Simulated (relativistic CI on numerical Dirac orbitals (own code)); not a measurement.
## Og⁷⁹⁺: q coefficients and field-shift factors

Calculated at this level of theory: Dirac-Coulomb-Breit CI, separate exchange-only KLI orbitals for each configuration, derivatives by finite differences, unscaled Slater integrals, QED left out (own radial code, finite nucleus).

Configuration list (outside the closed core [Ar] 3d10): 4s²4p⁶4d³, 4s²4p⁶4d²4f, 4s²4p⁶4d4f², 4s²4p⁵4d⁴, 4s4p⁶4d⁴, 4s²4p⁶4d4f5s, 4s²4p⁶4d²5s, 4p⁶4d⁵. Levels of other configurations are missing.

With x = (α/α₀)² − 1 an excitation energy changes as ω = ω₀ + qx; K = 2q/ω₀ is the relative enhancement. Terms are leading LS components, so labels can repeat. The field-shift factor is F = δν/δ⟨r²⟩ for the transition from the lowest level.

Lowest level 4s²4p⁶4d³ ²D3/2.

```tsv
Level	ω₀ (cm⁻¹)	q (cm⁻¹)	F (GHz/fm²)
4s²4p⁶4d³ ⁴F5/2	1613658	1.761e+06	809
4s²4p⁶4d³ ⁴P3/2	1645648	1.761e+06	809
4s²4p⁶4d³ ²H9/2	1677491	1.752e+06	819
4s²4p⁶4d³ ⁴P1/2	1680871	1.761e+06	807
4s²4p⁶4d³ ²G7/2	1682804	1.758e+06	813
4s²4p⁶4d³ ²D5/2	1836736	1.772e+06	822
4s²4p⁵4d⁴ ²P°3/2	2776710	309100	966
4s²4p⁶4d³ ⁴F7/2	3279435	3.523e+06	1620
4s²4p⁶4d³ ⁴F9/2	3315353	3.521e+06	1630
4s²4p⁶4d³ ⁴P3/2	3339220	3.529e+06	1620
4s²4p⁶4d³ ⁴P5/2	3359088	3.527e+06	1610
4s²4p⁶4d³ ²P1/2	3359251	3.528e+06	1620
4s²4p⁶4d³ ²H11/2	3373832	3.516e+06	1640
```

At this charge energies of transitions that change n are usually good to better than 1 %, and those within a shell (Δn = 0) to a few per cent.

**Question.** Which transition from the lowest level has the largest |K|?

**Answer.** 4s²4p⁶4d³ ⁴F5/2 at 1613658 cm⁻¹, K = 2.18.
